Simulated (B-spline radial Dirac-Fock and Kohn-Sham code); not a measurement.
## Magnetic form factor of the 4f shell of Fm⁵²⁺

System: the Fm⁵²⁺ ion in the configuration [Kr] 4d10 4f2.

The computed values come from a radial B-spline solver: relativistic Hartree-Fock (Dirac-Fock) wave functions, averaged over the configuration. ⟨j_K⟩ is the integral of the 4f radial density with the spherical Bessel function j_K(4πsr), s = sin θ/λ.

Hund's rules give S = 1, L = 5, J = 4 for 4f2, so g = 0.800, and the dipole approximation is F = ⟨j0⟩ + C₂⟨j2⟩ with C₂ = (2 − g)/g = 1.500.

```tsv
s (Å⁻¹)	⟨j0⟩	⟨j2⟩	⟨j4⟩	⟨j6⟩	F (dipole)
0	1.0000	0.0000	0.0000	0.0000	1.0000
0.05	0.9986	0.0006	0.0000	0.0000	0.9994
0.1	0.9942	0.0023	0.0000	0.0000	0.9977
0.15	0.9871	0.0052	0.0000	0.0000	0.9948
0.2	0.9771	0.0091	0.0000	0.0000	0.9908
0.25	0.9645	0.0141	0.0001	0.0000	0.9856
0.3	0.9492	0.0201	0.0002	0.0000	0.9794
0.35	0.9315	0.0270	0.0003	0.0000	0.9720
0.4	0.9114	0.0348	0.0005	0.0000	0.9636
0.45	0.8891	0.0433	0.0008	0.0000	0.9541
0.5	0.8648	0.0525	0.0011	0.0000	0.9436
0.6	0.8109	0.0725	0.0023	0.0000	0.9196
0.7	0.7511	0.0939	0.0040	0.0001	0.8920
0.8	0.6872	0.1159	0.0065	0.0002	0.8611
0.9	0.6207	0.1377	0.0099	0.0004	0.8272
1	0.5533	0.1584	0.0141	0.0008	0.7908
1.1	0.4863	0.1773	0.0192	0.0013	0.7523
1.2	0.4211	0.1941	0.0252	0.0020	0.7122
1.4	0.3002	0.2191	0.0394	0.0042	0.6289
1.6	0.1967	0.2319	0.0556	0.0078	0.5445
```

Radial moments of the shell: ⟨r²⟩ = 0.07846, ⟨r⁴⟩ = 0.009634, ⟨r⁶⟩ = 0.001710 in powers of bohr.
